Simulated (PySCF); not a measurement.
CBrF3, charge +1, doublet, at the geometry of the source list (a state made from the parent by changing its charge; the spin is typed, not shown lowest); HF/6-31G* in PySCF.

A correct input:

Here is a job for PySCF.
```python
from pyscf import gto, scf

mol = gto.M(
    atom='''
F 
C  1 1.319008
F  2 1.318968 1 108.717788
F  2 1.319038 3 108.716612 1 118.200391
Br 2 1.930887 3 110.215489 1 -120.903969
''',
    basis='6-31g*',
    charge=1,
    spin=1,
    verbose=4,
)

mf = scf.UHF(mol)
mf.kernel()
mf.analyze()
```

It converges to -2907.86797 Eh.

Edit:
```diff
     spin=1,
+    max_memory=4,
 )
```

What does the program do after this edit?

max_memory was typed in GB, but PySCF reads MB. The program accepts it and gives the same energy as the correct input, -2907.86797 Eh, so here the slip does no harm.

Edit:
```diff
 F  2 1.319038 3 108.716612 1 118.200391
-Br 2 1.930887 3 110.215489 1 -120.903969
+Br 2 110.215489 3 1.930887 1 -120.903969
 ''',
```

What happens when this is run?

Distance and angle are swapped in row 5. The run ends without an error, but with the wrong result: -2907.76913 Eh against -2907.86797 Eh for the correct input (62.02 kcal/mol). Signs: nuclear repulsion 130.53 Eh in place of 368.53 Eh.

Edit:
```diff
 mf = scf.UHF(mol)
-mf.kernel()
-mf.analyze()
+mf.kernel
+print('E =', mf.e_tot)
```

What happens when this is run?

mf.kernel was named but not called. No SCF is run; the script ends without an error and prints an energy of 0.

Edit:
```diff
 F  2 1.319038 3 108.716612 1 118.200391
-Br 2 1.930887 3 110.215489 1 -120.903969
+Br 2 1.930887 2 110.215489 1 -120.903969
 ''',
```

What does the program do after this edit?

Row 5 names one atom for both the bond and the angle. The program stops before any SCF cycle: `numpy.linalg.LinAlgError: A singular matrix detected: slice(s) [0] are singular.`.
